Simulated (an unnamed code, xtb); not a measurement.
## C3H8OSi: which of two isomers lies lower

Structure a is `O[C@@H]1C[C@H]1[SiH3]`, a singlet and structure b is `OC1([SiH3])CC1`, a singlet. Both are isolated molecules in the gas phase, relaxed with B3LYP/def2-SVP; the shapes shown needn't be the lowest conformers.

a (Å):

```yaml
atoms:
  - { symbol: C, position_ang: [-0.1531, -2.1429, 0.8776] }
  - { symbol: C, position_ang: [1.0879, -1.8579, 0.0813] }
  - { symbol: C, position_ang: [0.3741, -0.7343, 0.8300] }
  - { symbol: O, position_ang: [-0.0528, -2.7873, 2.1089] }
  - { symbol: Si, position_ang: [-0.5263, 0.6501, -0.0548] }
  - { symbol: H, position_ang: [0.0294, -3.7364, 1.9434] }
  - { symbol: H, position_ang: [-1.0742, -2.3620, 0.3155] }
  - { symbol: H, position_ang: [1.0363, -1.8875, -1.0123] }
  - { symbol: H, position_ang: [2.0340, -2.2067, 0.5055] }
  - { symbol: H, position_ang: [0.8690, -0.4493, 1.7663] }
  - { symbol: H, position_ang: [0.4239, 1.7245, -0.4720] }
  - { symbol: H, position_ang: [-1.5720, 1.2607, 0.8193] }
  - { symbol: H, position_ang: [-1.1860, 0.1027, -1.2794] }
```

b (Å):

```tsv
atom	x (Å)	y (Å)	z (Å)
C	0.1222	-1.4318	0.6948
C	0.5687	-0.2283	1.5086
C	1.5455	-0.9404	0.6133
O	-0.0108	-2.6550	1.3913
Si	-1.0486	-1.2727	-0.7791
H	-0.8438	-2.6267	1.8825
H	-0.7820	-2.3439	-1.7816
H	-2.4593	-1.4144	-0.3036
H	-0.8900	0.0640	-1.4280
H	0.2172	0.7697	1.2285
H	0.6637	-0.3958	2.5856
H	2.2826	-1.5915	1.0914
H	1.8918	-0.4473	-0.3001
```

Runs give these differences E(b) − E(a): GFN2-xTB +0.5 kJ/mol; HF/STO-3G +9.5 kJ/mol (at GFN2-xTB geometries); r2SCAN-D4/def2-SVP +7.5 kJ/mol (at GFN2-xTB geometries).

Q: Estimate E(b) − E(a) at the level CCSD(T)/def2-SVP + ΔMP2/def2-TZVPP.

A: Calculated at CCSD(T)/def2-SVP + ΔMP2/def2-TZVPP: E(b) − E(a) = +9.0 kJ/mol, so structure a lies lower.

How the difference moves with the method:

| level | geometry | E(b) − E(a) (kJ/mol) | departure from the last row (kJ/mol) | job, with rough time for the two |
| --- | --- | --- | --- | --- |
| GFN2-xTB | GFN2-xTB | +0.5 | −8.5 | optimisation |
| HF/STO-3G | GFN2-xTB | +9.5 | +0.4 | single point, 0.68 s |
| r2SCAN-D4/def2-SVP | GFN2-xTB | +7.5 | −1.5 | single point, 5 s |
| B3LYP/def2-SVP | B3LYP/def2-SVP | +8.5 | −0.5 | optimisation, 58 s |
| HF/def2-SVP | B3LYP/def2-SVP | +13.7 | +4.7 | part of the CCSD(T) run |
| MP2/def2-SVP | B3LYP/def2-SVP | +8.4 | −0.7 | part of the CCSD(T) run |
| CCSD(T)/def2-SVP | B3LYP/def2-SVP | +7.9 | −1.2 | single point |
| CCSD(T)/def2-SVP + ΔMP2/def2-TZVPP | B3LYP/def2-SVP | +9.0 |  | single point, 55 s |

As drawn, both hold the same kinds of bond in the same numbers.

GFN2-xTB finds them nearly level. The largest departure from CCSD(T)/def2-SVP + ΔMP2/def2-TZVPP is that of GFN2-xTB, 8.5 kJ/mol. The last row adds to CCSD(T) the change of the MP2 difference between the two basis sets, here +1.2 kJ/mol.

With thermal terms from frequencies at re-optimised GFN2-xTB minima (ideal gas, soft modes damped towards free rotors, one conformer each, 298.15 K, 1 atm): the zero-point term adds −0.6 kJ/mol; ΔH is +8.7 and ΔG +9.1 kJ/mol.

The correlated steps freeze 9 core orbitals. Mirror images aren't counted in ΔG. Programs: unnamed code, xtb 6.7.1; the last row on 2 threads of Intel(R) Xeon(R) Platinum 8259CL CPU @ 2.50GHz (Skylake/Cascade Lake) on a shared host.
